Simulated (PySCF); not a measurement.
## Working out the ionisation energy of Po(2+)

Po(2+) [Xe] 4f14 5d10 6s2 6p2 (3P) → Po(3+) [Xe] 4f14 5d10 6s2 6p1 (2P). All numbers are calculated (PySCF 2.14, a scalar-relativistic core potential, in aug-cc-pVQZ-PP with ECP60MDF (7s7p5d3f2g, 92 functions)). Frozen: 5s2 5p6 5d10. Energies in hartree (1 hartree = 27.21139 eV):

| part | Po(2+) (lower) | Po(3+) (upper) |
| --- | --- | --- |
| UHF | -235.817995 | -234.877109 |
| CCSD correlation | -0.052030 | -0.039226 |
| (T) | -0.000953 | -0.000371 |

Question: What does Hartree-Fock give?

Answer: (-234.877109) − (-235.817995) = 0.940886 hartree = 25.603 eV.

Question: What do CCSD and CCSD(T) give?

Answer: The CCSD correlation energies differ by 0.012804 hartree = 0.348 eV and the triples by 0.000582 hartree = 0.016 eV, so CCSD gives 25.951 eV and CCSD(T) 25.967 eV.

Reference: 27.3 ± 0.7 eV (semi-empirical (NIST evaluation); NIST Atomic Spectra Database, ionization energies), between the lowest levels; spin-orbit coupling is absent from the calculation.

What remains against the reference includes basis incompleteness, the frozen core and higher excitations.

Of two of the runs behind this (PySCF), the shorter needed 14 s of wall time and the longer 20 s, on one thread of Arm Neoverse V1. The hosts were shared with other jobs, which can slow a run. Work shared with other runs, such as the integrals, isn't counted.
